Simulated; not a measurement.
Reactions of `[CH3][GaH][CH2]S`.

Gas-phase electronic energies from the program, PBE0-D4/def2-TZVP geometries. CBS: MP2 limit from def2 TZ/QZ plus the TZ coupled-cluster correction, frozen cores. This one scheme is used for every species. For Br, Ga outer-core shells are correlated without core-valence functions, which leaves a few kJ/mol of doubt a bond. Scalar relativity is left out up to krypton. Each species was taken in one conformer, which may not be the lowest. Close contacts that the SMILES don't draw, and that count in the energies: S···Ga 2.67 Å in `[CH3][GaH][CH2]S`; Ga···S 2.62 Å in `S[CH2][GaH2]`; S···B 2.35 Å in `CB(C)CS`; O···Ga 2.46 Å in `[CH3][GaH][BH]CO`.

| reaction | CCSD/CBS(def2) (eV) | CCSD(T)/CBS(def2) (eV) |
| --- | --- | --- |
| `[CH3][GaH][CH2]S` + `FC([SiH3])S` → `CSC(F)[SiH3]` + `S[CH2][GaH2]` | 0.40 | 0.40 |
| `[CH3][GaH][CH2]S` + `CCSCC` → `S[CH2][GaH2]` + `CCSC(C)C` | 0.33 | 0.33 |
| `[CH3][GaH][CH2]S` + `CB(C)C` → `[CH3][GaH][CH3]` + `CB(C)CS` | 0.02 | 0.00 |
| `[CH3][GaH][CH2]S` + `F[SiH]1CN1` → `F[SiH]1CN1CS` + `[CH3][GaH2]` | 0.55 | 0.57 |
| `[CH3][GaH][CH2]S` + `C=O` → `[CH3][GaH][CH]=O` + CH₃SH | 0.24 | 0.27 |
| `[CH3][GaH][CH2]S` + `OCBO[SiH3]` → `[CH3][GaH][BH]CO` + `[SiH3]OCS` | 2.35 | 2.36 |
| `[CH3][GaH][CH2]S` + `OC(S)S` → `CSC(O)S` + `S[CH2][GaH2]` | 0.42 | 0.41 |
| `[CH3][GaH][CH2]S` + `O=CCBr` → `[CH3][GaH][CH2]Br` + `O=CCS` | -0.04 | -0.03 |
| `[CH3][GaH][CH2]S` + `N=C=O` → `[CH3][GaH][N]=C=O` + CH₃SH | -1.07 | -1.00 |
| `[CH3][GaH][CH2]S` + H₂S → `[CH3][GaH][SH]` + CH₃SH | -1.11 | -1.07 |

Largest T1 diagnostic: 0.018, for `N=C=O`.

Wall-clock times of runs on species here (3 to 18 atoms): PBE0-D4/def2-TZVP relaxation (27 runs), 0.6 s to 4.2 min each on 2 to 4 threads, plus one NVIDIA H100 GPU for 3 of the runs; PBE0-D4/def2-TZVP vibrational analysis (19 runs), 2.9 s to 3.5 min each on 2 to 4 threads. They ran on various AMD EPYC, Arm Neoverse and Intel Xeon processors (where recorded). Some hosts and some GPUs were shared, so the times are rough. The program was a development build.
